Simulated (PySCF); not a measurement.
Ligand exchange on a metal centre used in film growth or etching (Zn F-N(CH3)2). Isolated molecules, 0 K electronic values unless said otherwise. One relaxed conformer stands for each flexible species; it need not be the lowest.

The HOMO–LUMO gap from two functionals at the same geometries (TPSS-D3(BJ)/def2-SVP), both in PySCF: PBE-D3(BJ)/def2-TZVP and TPSSh-D3(BJ)/def2-TZVP. 

```csv
species,TPSSh-D3(BJ)/def2-TZVP (eV)
0 of 2 F replaced by N(CH3)2 ([Zn(F)2]),7.05
1 of 2 F replaced by N(CH3)2 ([Zn(F)(N(CH3)2)]),4.19
2 of 2 F replaced by N(CH3)2 ([Zn(N(CH3)2)2]),4.47
```

**Question.** What does PBE-D3(BJ)/def2-TZVP give for each?

**Answer.** 
- 0 of 2 F replaced by N(CH3)2 ([Zn(F)2]): 5.60
- 1 of 2 F replaced by N(CH3)2 ([Zn(F)(N(CH3)2)]): 3.08
- 2 of 2 F replaced by N(CH3)2 ([Zn(N(CH3)2)2]): 3.40
Over these rows, drawn at random from the members with no instability flagged (it was tested for open shells, ions and some series alone), PBE minus TPSSh-D3(BJ): mean -1.21 eV, from -1.45 eV to -1.07 eV.
